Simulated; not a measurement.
The numbers below are computed, except where a source is named.
Pu XXI, 74 electrons, occupied as [Xe] 4f14 5d6. Level of theory: non-relativistic Kohn-Sham, LDA (Slater exchange, Perdew-Wang correlation), spin-unpolarised, spherical densities, point nucleus; relativity is left out, which matters for an element this heavy (a radial shooting solver on a logarithmic mesh with Libxc functionals).

Unscreened Slater integrals over Kohn-Sham orbitals (hartree).

integral,value
"F0(5d,5d)",1.1747
"F2(5d,5d)",0.62755
"F4(5d,5d)",0.43338
"F0(5d,5p)",1.2087
"F2(5d,5p)",0.64730
"G1(5d,5p)",0.82178
"G3(5d,5p)",0.52514
"F0(5d,5s)",1.2239
"G2(5d,5s)",0.64057
"F0(5d,4f)",1.4733
"F2(5d,4f)",0.42502
"F4(5d,4f)",0.21180
"G1(5d,4f)",0.12005
"G3(5d,4f)",0.12865
"G5(5d,4f)",0.10873
"F0(5p,5p)",1.2471
"F2(5p,5p)",0.67574
"F0(5p,5s)",1.2641
"G1(5p,5s)",0.87930
"F0(5p,4f)",1.5429
"F2(5p,4f)",0.47075
"G2(5p,4f)",0.13383
"G4(5p,4f)",0.12709
"F0(5s,5s)",1.2822
"F0(5s,4f)",1.5764
"G3(5s,4f)",0.13778
"F0(4f,4f)",2.7341
"F2(4f,4f)",1.4242
"F4(4f,4f)",0.92310
"F6(4f,4f)",0.67328

Derived for the open shells (J is the average intra-shell exchange parameter used in DFT+U). 5d: Racah B = F2/49 - 5 F4/441 = 0.007893 hartree, C = 35 F4/441 = 0.03440 hartree, C/B = 4.36, F4/F2 = 0.691, J = (F2 + F4)/14 = 0.07578 hartree.

The run behind this took 0.11 s of wall time on one thread (processor not recorded).
